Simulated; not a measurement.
A set of 12 reactions (redistribution), with CCSD(T)/CBS values in kJ/mol:

```
                                                                                        reaction     ΔE
`[SiH3][O][AlH][SiH3]` + `F[SiH]([AlH2])[GeH3]` → `[AlH2][SiH2][O][AlH][SiH3]` + `F[SiH2][GeH3]`  -43.2
         `[Cl][GeH2][NH][SiH](Cl)Cl` + `C=C[SiH2]S` → `[SH][GeH2][Cl]` + `C=C[SiH2]N[SiH](Cl)Cl`  -24.8
                         `N=[C](Cl)[GeH3]` + `N=C(F)[SiH3]` → `N=[C](F)[GeH3]` + `N=C([SiH3])Cl`   -9.8
                   `O[SiH]([AlH2])S` + `[AlH2][S][SiH3]` → `[AlH2][S][AlH2]` + `O[SiH]([SiH3])S`  -57.4
                `C1[O][GeH2][O]1` + `BO[SiH2]S[SiH3]` → `[BH2][GeH]1[O]C[O]1` + `O[SiH2]S[SiH3]`  142.1
                        `C[O][SnH2][SeH]` + `CB[SiH2]Cl` → `C[O][SnH]([CH3])[SeH]` + `B[SiH2]Cl`    9.8
     `C#[C][Ti]([OH])([OH])[OH]` + `CC(C)O[SiH3]` → `CC(C)[O][Ti]([OH])([OH])[OH]` + `C#C[SiH3]`  -54.2
                        `C[Se][SiH2][Se]C` + `[OH][GaH][Cl]` → `C[Se][SiH2]O` + `C[Se][GaH][Cl]`  -67.1
                     `C=N[SiH2][TeH]` + `[SiH3][SiH2]CCl` → `[SiH3][SiH2]C[TeH]` + `C=N[SiH2]Cl`  -87.6
                             `C[Si](F)(Cl)C#N` + `CCS[SiH2]C` → `C[Si](C)(F)C#N` + `CCS[SiH2]Cl`  -11.5
               `C[SiH2]C[SiH2]O` + `[OH][GaH][GeH3]` → `O[SiH2][GaH][OH]` + `C[SiH2][CH2][GeH3]`   42.6
     `C[SiH](Cl)[NH][AlH2]` + `CB(F)[SiH2][AlH2]` → `C[SiH](Cl)[SiH2][AlH2]` + `CB(F)[NH][AlH2]`  -98.5
```

Gas-phase electronic energies from the program, PBE0-D4/def2-TZVP geometries. CCSD(T)/CBS is the MP2 limit (def2-TZVPP, def2-QZVPP) plus CCSD(T) − MP2 in def2-TZVPP, frozen cores. DFT in def2-TZVPP. B3LYP here is the variant with VWN-RPA as its local correlation; programs differ in this. def2 core potentials past Kr. For Ga, Ge, Se, Sn, Te, Ti outer-core shells are correlated without core-valence functions, which leaves a few kJ/mol of doubt a bond. Scalar relativity is left out up to krypton. Each species was taken in one conformer, which may not be the lowest. Close contacts that the SMILES don't draw, and that count in the energies: H···Al 1.82 Å in `[AlH2][SiH2][O][AlH][SiH3]`; S···Al 2.49 Å in `O[SiH]([AlH2])S`; Al···Cl 2.52 Å in `C[SiH](Cl)[SiH2][AlH2]`; Al···F 2.01 Å in `CB(F)[NH][AlH2]`.

Give the mean, mean absolute and largest difference (level minus CCSD(T)/CBS, kJ/mol) for: PBE-D4, r2SCAN-D4, PBE0-D4, B3LYP-D4, r2SCAN, PBE0, B3LYP, SCS-MP2/def2-TZVPP, CCSD/def2-TZVPP, CCSD(T)/def2-TZVPP, MP2/def2-QZVPP, SCS-MP2/def2-QZVPP, MP2/CBS(def2), CCSD/CBS(def2). (An estimate is asked.)

The program gave:
```csv
level,mean,mean absolute,largest
PBE-D4,0.2,8.3,-20.5
r2SCAN-D4,-0.1,5.8,-16.6
PBE0-D4,0.2,5.7,-16.2
B3LYP-D4,2.5,4.9,13.7
r2SCAN,0.3,5.5,-14.9
PBE0,1.7,4.8,14.2
B3LYP,5.3,7.3,28.9
SCS-MP2/def2-TZVPP,2.6,3.6,13.6
CCSD/def2-TZVPP,2.3,3.3,13.0
CCSD(T)/def2-TZVPP,1.2,1.4,2.7
MP2/def2-QZVPP,0.3,1.8,5.0
SCS-MP2/def2-QZVPP,2.2,3.5,12.8
MP2/CBS(def2),-0.4,1.8,-4.8
CCSD/CBS(def2),1.1,2.4,10.3
```

The largest T1 diagnostic in the set is 0.024, for `C#[C][Ti]([OH])([OH])[OH]` (customary mark 0.02).

CCSD(T)/CBS is a level of theory with its own doubt, and the functionals carry their triple-zeta basis error, so these figures describe this set and don't rank the functionals.

Wall times of runs on species here (5 to 18 atoms): PBE-D4/def2-TZVPP single point (48 runs), 0.85 to 8 s each on 2 to 8 threads, plus one NVIDIA H100 GPU for 8 of the runs; r2SCAN-D4/def2-TZVPP single point (48 runs), 1.5 to 10 s each on 2 to 8 threads, plus one NVIDIA H100 GPU for 8 of the runs; B3LYP-D4/def2-TZVPP single point (48 runs), 1.3 to 13 s each on 2 to 8 threads, plus one NVIDIA H100 GPU for 8 of the runs; MP2/def2-QZVPP single point (47 runs), 3.4 to 51 s each on 2 to 8 threads, plus one NVIDIA H100 GPU for 11 of the runs; PBE0-D4/def2-TZVP relaxation (48 runs), 4.9 s to 2.4 min each on 2 to 8 threads, plus one NVIDIA H100 GPU for 11 of the runs; PBE0-D4/def2-TZVP vibrational analysis (28 runs), 29 s to 7.6 min each on 2 to 8 threads, plus one NVIDIA H100 GPU for 3 of the runs. They ran on various AMD EPYC, Arm Neoverse and Intel Xeon processors (where recorded). Some hosts and some GPUs were shared, and the program was a development build.
